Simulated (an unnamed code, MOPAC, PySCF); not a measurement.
Donor–acceptor adduct: BFH2 (SMILES BF) (first 4 atoms) with H2O (SMILES O); geometry from B3LYP-D3(BJ)/def2-TZVP, rigid monomers moved along the line of their centres of mass till B1···O5 is 2.03 Å.
(charge 0, multiplicity 1):
```csv
atom,x (Å),y (Å),z (Å)
B,-0.3208,0.5431,1.3224
F,-0.5859,-0.6921,0.7760
H,0.7139,1.0478,0.9814
H,-1.2811,1.2327,1.5314
O,0.1734,0.1366,3.2520
H,0.9182,-0.4808,3.2260
H,-0.5746,-0.3413,3.6377
```

Interaction energies are E(AB) − E(A) − E(B) at the monomers' geometry in the complex; basis-set methods are counterpoise corrected. Rows marked so take none.

Frozen-core correlation. CBS(a, b) extrapolates the correlation energy as X⁻³ and adds the Hartree–Fock energy of set b. Rows in 3-21G, 6-31G* carry no dispersion term and start afresh at each structure (6-31G* with six Cartesian d functions). MP2/6-31G* freezes PySCF's default core. The state that PM3, PM6 reach isn't checked.

Run with the unnamed code; MOPAC for PM3, PM6 (differences of heats of formation); PySCF for 3-21G rows, 6-31G* rows, the dispersion terms.

Other levels give for the interaction energy: PBE/def2-TZVPPD -61.7; B3LYP/def2-TZVPPD -54.2; B3LYP-D3(BJ)/def2-TZVPPD -60.0; wB97M-V/def2-TZVPPD -64.0; CCSD(T)/CBS(aug-cc-pVDZ, aug-cc-pVTZ) -60.4 kJ/mol.

**Question.** What do these common cheap choices give for the same quantity: PM3, PM6, HF/3-21G (no counterpoise), HF/6-31G*, HF/6-31G* (no counterpoise), B3LYP/6-31G*, M06-2X/6-31G* (no counterpoise), MP2/6-31G*?

**Answer.** PM3 -113.7; PM6 -70.5; HF/3-21G (no counterpoise) -111.1; HF/6-31G* -51.5; HF/6-31G* (no counterpoise) -61.1; B3LYP/6-31G* -60.4; M06-2X/6-31G* (no counterpoise) -83.6; MP2/6-31G* -57.7 kJ/mol. They span -113.7 to -51.5 kJ/mol.
